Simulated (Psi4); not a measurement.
Al2Br2Cl4, singlet, at a GFN2-xTB geometry (such geometries of metal compounds can be far from the true shape).

Psi4 was given this input:
```
memory 2 GB

molecule {
0 1
Al    1.71715213    0.00333849   -0.11548338
Al   -1.68837501   -0.00361759    0.12500865
Br   -0.02291585    1.78139618   -0.45752693
Cl    2.08897660    0.00004350    1.87081272
Cl    2.81622403    0.01114722   -1.80459514
Br   -0.01360795   -1.78373263   -0.45021681
Cl   -1.77749826    0.00983099    2.14378603
Cl   -3.01360150   -0.01850979   -1.39326023
}

set {
  basis sto-3g
}

energy('b3lyp')
print_variables()
```

Question: What dipole moment does Psi4 with B3LYP/STO-3G give?

Answer: 0.29 D

Question: Predict the total energy from B3LYP/STO-3G.

Answer: -7392.2621 Eh

Question: What is the computed nuclear repulsion energy (B3LYP/STO-3G)?

Answer: 1823.0054 Eh

Question: What number of basis functions does B3LYP/STO-3G give?

Answer: 90

Question: Roughly what does it cost on one core?

Answer: very roughly 11 core-seconds.
